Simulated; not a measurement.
All-electron atom: Xe+ in [Kr] 4d10 5s2 5p4.5 4f0.5 (fractional occupations, a model configuration).

All-electron calculation, scalar-relativistic Kohn-Sham, PBE, spin-polarised, spherical densities, finite nucleus; open shells are filled with parallel spins first (spin-orbit coupling, left out, can overturn this in heavy ions); Fermi nuclear charge, rms radius 4.7859 fm. Program: a radial shooting solver on a logarithmic mesh with Libxc functionals.

Energy parts (Ry):
part                        energy
total                 -14892.56698
kinetic                15660.13917
electron-nucleus      -35992.53998
Hartree                 5812.08649
exchange-correlation    -372.25265

Orbitals (lengths in bohr, moments of r in powers of bohr; <r^-3> diverges for s and p1/2; r(max) is where P^2 peaks; r(90%) holds 90 % of the orbital's charge):
| orbital | occ. | eigenvalue (Ry) | <r^-3> | r(max) | <r> | r(90%) |
|---|---|---|---|---|---|---|
| 1s up | 1 | -2527.214 | - | 0.01716 | 0.02666 | 0.0480 |
| 1s down | 1 | -2527.209 | - | 0.01716 | 0.02666 | 0.0480 |
| 2s up | 1 | -394.1840 | - | 0.09696 | 0.1146 | 0.177 |
| 2s down | 1 | -394.1819 | - | 0.09696 | 0.1146 | 0.177 |
| 2p up | 3 | -353.8172 | 6169 | 0.07780 | 0.1003 | 0.163 |
| 2p down | 3 | -353.8134 | 6169 | 0.07780 | 0.1003 | 0.163 |
| 3s up | 1 | -81.44054 | - | 0.2789 | 0.3064 | 0.450 |
| 3s down | 1 | -81.43662 | - | 0.2789 | 0.3064 | 0.450 |
| 3p up | 3 | -68.40164 | 1191 | 0.2729 | 0.3044 | 0.456 |
| 3p down | 3 | -68.39715 | 1191 | 0.2729 | 0.3044 | 0.456 |
| 3d up | 5 | -49.06355 | 164.0 | 0.2260 | 0.2809 | 0.441 |
| 3d down | 5 | -49.05925 | 164.0 | 0.2260 | 0.2809 | 0.441 |
| 4s up | 1 | -15.53050 | - | 0.6610 | 0.7166 | 1.03 |
| 4s down | 1 | -15.52120 | - | 0.6611 | 0.7166 | 1.03 |
| 4p up | 3 | -11.40105 | 238.0 | 0.6933 | 0.7647 | 1.12 |
| 4p down | 3 | -11.39152 | 238.0 | 0.6934 | 0.7645 | 1.12 |
| 4d up | 5 | -5.38147 | 25.30 | 0.7481 | 0.8763 | 1.33 |
| 4d down | 5 | -5.36736 | 25.37 | 0.7481 | 0.8743 | 1.33 |
| 5s up | 1 | -2.41598 | - | 1.611 | 1.808 | 2.61 |
| 5s down | 1 | -2.33317 | - | 1.602 | 1.804 | 2.61 |
| 5p up | 3 | -1.50946 | 28.12 | 1.856 | 2.135 | 3.13 |
| 5p down | 1.5 | -1.42346 | 28.12 | 1.852 | 2.146 | 3.16 |
| 6s up | 0 | -0.52584 | - | 4.157 | 4.690 | 6.84 |
| 6s down | 0 | -0.48745 | - | 4.174 | 4.657 | 6.70 |
| 5d up | 0 | -0.48198 | 1.362 | 2.745 | 3.486 | 5.38 |
| 5d down | 0 | -0.42237 | 1.213 | 2.849 | 3.601 | 5.59 |
| 6p up | 0 | -0.36022 | 3.202 | 5.167 | 6.159 | 9.02 |
| 4f up | 0.5 | -0.15726 | 0.02245 | 8.832 | 9.226 | 13.7 |

The highest occupied level is 4f up at -2.140 eV. The configuration is held as typed, so some empty levels lie below it. The density falls to 0.001 e/bohr^3 at r = 4.03 bohr.

The calculation behind this took 0.31 s of wall time on one thread (processor not recorded).
